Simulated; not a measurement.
A made-up structure of CH$_{5}$B$_{2}$F, singlet:

```
9
angstrom
B -0.8268 1.0026 0.0227
B 0.4633 0.4251 -0.0178
C 0.4050 -0.9454 -0.0092
F -0.8755 -1.7277 0.0363
H -1.3509 1.2365 -1.0604
H -1.2769 1.2460 1.1370
H 1.5800 1.0859 -0.0581
H 0.9716 -1.1568 0.9210
H 0.9101 -1.1662 -0.9715
```

It is relaxed with PBE-D4/def2-SVP and then PBE0-D4/def2-TZVP. Atoms count as bonded within 1.22 times the sum of their covalent radii (H–H: 0.88 Å). The end point is not checked to be a true minimum.

Problem. Does its bonding change? (A judgement: the text doesn't fix the answer.)

Solution. The calculation gives: No: no bond forms or breaks.

Where it ends: The first stage lowers the energy by 2.01 eV in 10 steps. It ends as CH₅B₂F ([BH2][BH][CH2][F]):
```xyz
9
angstrom
B -1.0005 1.2512 0.0275
B 0.4108 0.4186 -0.0156
C 0.5586 -1.1278 -0.0133
F -0.6363 -1.8398 0.0297
H -1.5706 1.5838 -0.9736
H -1.5029 1.5932 1.0611
H 1.4576 1.0131 -0.0532
H 1.1707 -1.4420 0.8449
H 1.1125 -1.4502 -0.9073
```

Labels in which every atom is bracketed show which atoms are joined, not bond orders.

For scale, one of the runs: PBE0-D4/def2-TZVP relaxation, 154 basis functions, launched by `dft run in.yaml --threads 2 --pin off --events-out ev --progress --plain --max-ram 4352MiB`. The run took about 16 s on 2 CPU threads of an Arm Neoverse V2 (shared host).
